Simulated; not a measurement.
Th LXXX, configuration [Ne] 3s1.

Method: Dirac Kohn-Sham, PBE, spin-unpolarised, spherical densities, point nucleus; computed with a radial shooting solver on a logarithmic mesh with Libxc functionals.

Energy parts (eV):
part                       energy
total                  -481663.53
kinetic                 617781.13
electron-nucleus      -1125471.92
Hartree                  31102.20
exchange-correlation     -5074.95

Orbitals (lengths in bohr, moments of r in powers of bohr; <r^-3> diverges for s and p1/2; r(max) is where P^2 peaks; r(90%) holds 90 % of the orbital's charge):
[
 {"orbital": "1s1/2", "occ.": "2", "eigenvalue (eV)": "-117800.7", "<r^-3>": "-", "r(max)": "0.008431", "r(90%)": "0.0260"},
 {"orbital": "2s1/2", "occ.": "2", "eigenvalue (eV)": "-27860.09", "<r^-3>": "-", "r(max)": "0.04980", "r(90%)": "0.0908"},
 {"orbital": "2p1/2", "occ.": "2", "eigenvalue (eV)": "-27236.01", "<r^-3>": "-", "r(max)": "0.03569", "r(90%)": "0.0787"},
 {"orbital": "2p3/2", "occ.": "4", "eigenvalue (eV)": "-23691.01", "<r^-3>": "33810", "r(max)": "0.04419", "r(90%)": "0.0912"},
 {"orbital": "3s1/2", "occ.": "1", "eigenvalue (eV)": "-11472.27", "<r^-3>": "-", "r(max)": "0.1342", "r(90%)": "0.205"}
]

The highest occupied level is 3s1/2 at -11472.3 eV. Summed over all electrons, <r^2> = 0.05202 bohr^2, which gives a Langevin (diamagnetic) susceptibility term of -0.0412 x 10^-6 cm^3/mol. For comparison, the ionisation energy in NIST's Atomic Spectra Database is 11510 eV (theoretical). In exact Kohn-Sham theory the highest level is minus the ionisation energy, but local and semilocal functionals leave it too shallow, through self-interaction and a potential that decays too fast; potentials with the right tail come closer. The density falls to 0.001 e/bohr^3 at r = 0.40 bohr.

Beside tabulated values, note that spin-unpolarised runs miss the spin-polarisation part of the exchange energy of open shells.

Timing: the calculation behind this took 0.04 s of wall time on one thread (processor not recorded).
